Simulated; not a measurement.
Polarisability of neutral francium, [Rn] 7s1, at imaginary frequency. Method: non-relativistic Kohn-Sham, LB94 model potential, spin-unpolarised, spherical densities, point nucleus; relativity is left out, which matters for an element this heavy; computed with a radial shooting solver on a logarithmic mesh with Libxc functionals. Response by self-consistent Sternheimer equations with the Hartree and adiabatic LDA kernel.

w (hartree)  alpha1(iw) (bohr^3)  alpha2(iw) (bohr^5)
0.00266                    260.2                14050
0.0143                     249.7                10560
0.0360                     204.9                 5858
0.0697                     133.2                 3617
0.118                      76.50                 2264
0.186                      45.39                 1334
0.280                      29.38                759.2
0.413                      20.06                430.1
0.605                      13.53                243.0
0.892                      8.587                133.4
1.35                       5.027                68.33
2.12                       2.705                31.23
3.59                       1.286                12.06
6.94                      0.4726                3.548
17.5                      0.1090               0.6023

Static values: alpha1 = 260.6 bohr^3 (38.61 angstrom^3; uncoupled 355.4), alpha2 = 14240 bohr^5, alpha3 = 248200 bohr^7. C6 = 3925, C8 = 672400, triple-dipole C9 = 712500 atomic units. One-pole (London) frequency 4 C6 / (3 alpha1^2) = 0.077 hartree, against 0.161 for minus the highest occupied eigenvalue. Recommended static value: 317.8 bohr^3 (Schwerdtfeger and Nagle, 2023 table).

Beside tabulated values, note that spin-unpolarised runs miss the spin-polarisation part of the exchange energy of open shells.

The calculation behind this took 4.4 s of wall time on one thread (processor not recorded).
